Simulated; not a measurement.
Rn7+, configuration [Xe] 4f14 5d10 6s1.

Method: Dirac Kohn-Sham, exchange-only PBE, spin-unpolarised, spherical densities, finite nucleus; Fermi nuclear charge, rms radius 5.6915 fm; computed with a radial shooting solver on a logarithmic mesh with Libxc functionals.

Energy parts (Ry):
total: -47191.4628
kinetic: 55914.3041
electron-nucleus: -119735.0348
Hartree: 17462.1099
exchange: -832.8420

Orbitals (lengths in bohr, moments of r in powers of bohr; r(max) is where P^2 peaks; r(90%) holds 90 % of the orbital's charge):
orbital	occ.	eigenvalue (Ry)	<1/r>	<r^4>	r(90%)	r(max)	small-component weight
1s1/2	2	-7235.518	109.2	2.787e-07	0.0277	0.009126	1.09e-01
2s1/2	2	-1321.590	27.24	0.00003908	0.0985	0.05366	2.53e-02
2p1/2	2	-1272.515	27.21	0.00002274	0.0857	0.03889	2.55e-02
2p3/2	4	-1070.344	21.08	0.00003891	0.0982	0.04708	2.21e-02
3s1/2	2	-328.8200	9.968	0.001400	0.240	0.1511	8.60e-03
3p1/2	2	-306.3888	9.882	0.001201	0.231	0.1403	8.56e-03
3p3/2	4	-260.6637	8.274	0.001779	0.255	0.1568	7.57e-03
3d3/2	4	-223.9822	8.176	0.001149	0.229	0.1212	7.46e-03
3d5/2	6	-214.4068	7.830	0.001290	0.236	0.1257	7.20e-03
4s1/2	2	-83.14494	4.253	0.02967	0.511	0.3380	3.03e-03
4p1/2	2	-73.22722	4.146	0.03079	0.517	0.3347	2.93e-03
4p3/2	4	-61.72888	3.590	0.04449	0.566	0.3674	2.55e-03
4d3/2	4	-45.61276	3.401	0.04919	0.583	0.3569	2.35e-03
4d5/2	6	-43.46955	3.280	0.05470	0.599	0.3666	2.25e-03
4f5/2	6	-22.43067	2.977	0.06969	0.634	0.3185	1.90e-03
4f7/2	8	-21.91227	2.931	0.07360	0.643	0.3229	1.86e-03
5s1/2	2	-20.96186	1.826	0.6161	1.09	0.7203	8.87e-04
5p1/2	2	-17.35285	1.711	0.7788	1.16	0.7481	8.00e-04
5p3/2	4	-14.92526	1.511	1.141	1.27	0.8213	6.78e-04
5d3/2	4	-9.69095	1.276	2.227	1.51	0.9152	5.03e-04
5d5/2	6	-9.34953	1.234	2.489	1.55	0.9409	4.78e-04
6s1/2	1	-7.15101	0.7956	12.85	2.33	1.558	2.29e-04

The highest occupied level is 6s1/2 at -97.294 eV. For comparison, the ionisation energy in NIST's Atomic Spectra Database is 102 eV (theoretical). In exact Kohn-Sham theory the highest level is minus the ionisation energy, but local and semilocal functionals leave it too shallow, through self-interaction and a potential that decays too fast; potentials with the right tail come closer. Summed over all electrons, <r^2> = 28.31 bohr^2, which gives a Langevin (diamagnetic) susceptibility term of -22.4 x 10^-6 cm^3/mol. The density falls to 0.001 e/bohr^3 at r = 2.80 bohr.

Beside tabulated values, note that spin-unpolarised runs miss the spin-polarisation part of the exchange energy of open shells.

Run time: the run behind this took 0.14 s of wall time on one thread (processor not recorded).
